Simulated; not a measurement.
Exchange energies: the exact (Fock) value of the Kohn-Sham orbitals and density-functional approximations, as 100 (|E| - |E exact|)/|E exact|, negative where the magnitude is too small. Species: Ti4+ [Ar]; As3+ [Ar] 3d10 4s2; Cm3+ [Rn] 5f7; In2+ [Kr] 4d10 5s1. Calculated with a radial shooting solver on a logarithmic mesh with Libxc functionals: non-relativistic Kohn-Sham, exchange-only PBE, spin-polarised, spherical densities, point nucleus. Every spin shell is full or empty, so the densities are truly spherical. Functionals are evaluated on that one density, not self-consistently.

functional	Ti4+	As3+	Cm3+	In2+
exact (hartree)	-39.6568	-80.4494	-461.878	-153.319
LDA	-7.28	-5.63	-3.51	-4.90
B88	-0.02	+0.22	+0.05	+0.02
PBEsol	-3.25	-2.47	-1.68	-2.28
RPBE	-0.09	+0.02	-0.24	-0.23
OPTX	+0.22	+0.95	+2.10	+1.22
WC	-1.44	-0.87	-0.58	-0.87
SOGGA	-3.29	-2.48	-1.68	-2.30
EV93	+0.76	+0.27	-0.56	-0.27
TASK	-2.86	-2.45	-1.69	-2.23
MVS	-0.18	+0.10	+0.03	+0.08

Run times: 4 timed runs behind this needed 0.1 to 0.26 s of wall time each, on one thread (processor not recorded).
